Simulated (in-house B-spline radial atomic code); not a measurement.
Ionisation energies with and without relativity, with size and susceptibility from the Dirac run. Dirac energy differences include first-order Breit, QED and recoil terms. NIST's values go from ground level to ground level; the uncertainty of those that are theory runs from under 0.1 % in few-electron ions to several per cent in heavy many-electron ones. Computed with an all-electron radial atomic-structure program (B-spline basis): non-relativistic Hartree-Fock and Dirac-Hartree-Fock, averages of the configuration (point nuclei without relativity, finite nuclei with it).

| ion | configuration | configuration after | ionisation non-relativistic (eV) | ionisation Dirac Breit and QED (eV) | tabulated value (eV) | tabulated kind | radius at density 0.001 (bohr) | diamagnetic susceptibility (10⁻⁶ cm³/mol) |
| --- | --- | --- | --- | --- | --- | --- | --- | --- |
| Mg5+ | [He] 2s2 2p3 | [He] 2s2 2p2 | 181.92 | 181.93 | 186.76 | semi-empirical | 1.757 | -1.7306 |
| Ni5+ | [Ar] 3d5 | [Ar] 3d4 | 103.73 | 103.22 | 108 | semi-empirical | 2.259 | -7.4128 |
| Te5+ | [Kr] 4d10 5s1 | [Kr] 4d10 | ? | ? | ? | tabulated theory | ? | ? |
| Ir5+ | [Xe] 4f14 5d4 | [Xe] 4f14 5d3 | ? | ? | ? | tabulated theory | ? | ? |
| Es5+ | [Rn] 5f8 | [Rn] 5f7 | 85.49 | 74.17 | 71 | tabulated theory | 3.073 | -33.087 |
| Sg5+ | [Rn] 5f14 6d1 | [Rn] 5f14 | 59.56 | 57.06 | 59.3 | semi-empirical | 3.103 | -32.463 |

Fill in the row of Te5+.

ionisation non-relativistic (eV): 66.67; ionisation Dirac Breit and QED (eV): 68.96; tabulated value (eV): 69.1; radius at density 0.001 (bohr): 2.992; diamagnetic susceptibility (10⁻⁶ cm³/mol): -17.664.

Fill in the row of Ir5+.

ionisation non-relativistic (eV): 72.89; ionisation Dirac Breit and QED (eV): 71.26; tabulated value (eV): 72; radius at density 0.001 (bohr): 2.978; diamagnetic susceptibility (10⁻⁶ cm³/mol): -23.436.

Cost: 24 timed runs behind this took 0.02 to 2.1 s of wall time each (median 0.36 s), on one thread (processor not recorded).
